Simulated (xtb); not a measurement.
Ethylene glycol, C$_{2}$H$_{6}$O$_{2}$, triplet, at a fixed geometry that isn't relaxed for this state (a higher spin typed on purpose: for a closed-shell molecule this is an excited state). xtb's default electronic smearing spreads the hole over two nearly degenerate levels (occupations 1.75 and 1.25), so the energy, dipole and charges are those of a mixture, not of one pure triplet state.

xtb was given this input:
```
$ xtb coord --gfn 2 --uhf 2 --json

# file coord
$coord
      2.4615572499      -1.2995646559       0.3093481666  o
      1.0350029985       0.9199186775      -0.1379500071  c
     -1.6879033745       0.0961870597      -0.6426958550  c
     -2.7302763049      -1.1589690322       1.4450735675  o
      4.1844205578      -0.8467862764       0.6602703079  h
      1.0869704669       2.1620356592       1.5233082291  h
      1.7668939265       1.9535988676      -1.7812558451  h
     -2.8716278190       1.7487525557      -0.9930510785  h
     -1.7117139237      -1.1296782773      -2.3194498454  h
     -1.5333237775      -2.4456835505       1.9360244147  h
$end
```

**Question.** Estimate the total energy that GFN2-xTB (xtb) returns for this input.

**Answer.** -15.0031 Eh

**Question.** What is the computed dipole moment (GFN2-xTB)?

**Answer.** 1.93 D

**Question.** What is the computed partial charges in atom order (GFN2-xTB)?

**Answer.** O1 -0.43, C2 0.02, C3 0.05, O4 -0.39, H5 0.21, H6 0.09, H7 0.03, H8 0.02, H9 0.10, H10 0.29
